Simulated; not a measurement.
Final energies of [SnF]+ ([F][Sn+]) in kcal/mol relative to the state "singlet", each level at its own relaxed geometry (unnamed code in def2-TZVP with def2 ECPs; open shells unrestricted; singlets unrestricted at PBE, unrestricted at r2SCAN, unrestricted at B3LYP (VWN5), unrestricted at PBE0). A few starts can't show that the lowest structure is among them.

The multiplicity alone is fixed; the levels may sit in different spatial states of the open shells.

The structure taken as zero, at PBE0/def2-TZVP with def2 ECPs:

```xyz
2

Sn    -0.4482    -0.4776    -0.6699
F      0.4482     0.4776     0.6699
```
Charge +1, spin multiplicity 1.

| state | ends at PBE0 as | PBE | r2SCAN | B3LYP (VWN5) | PBE0 |
|---|---|---|---|---|---|
| triplet | bonds of the start (C∞v) | 108.8 | 104.2 | 109.6 | 105.9 |
| singlet | bonds of the start (C∞v) | 0.0 | 0.0 | 0.0 | 0.0 |

Spin–orbit coupling is left out, which matters for heavy atoms.
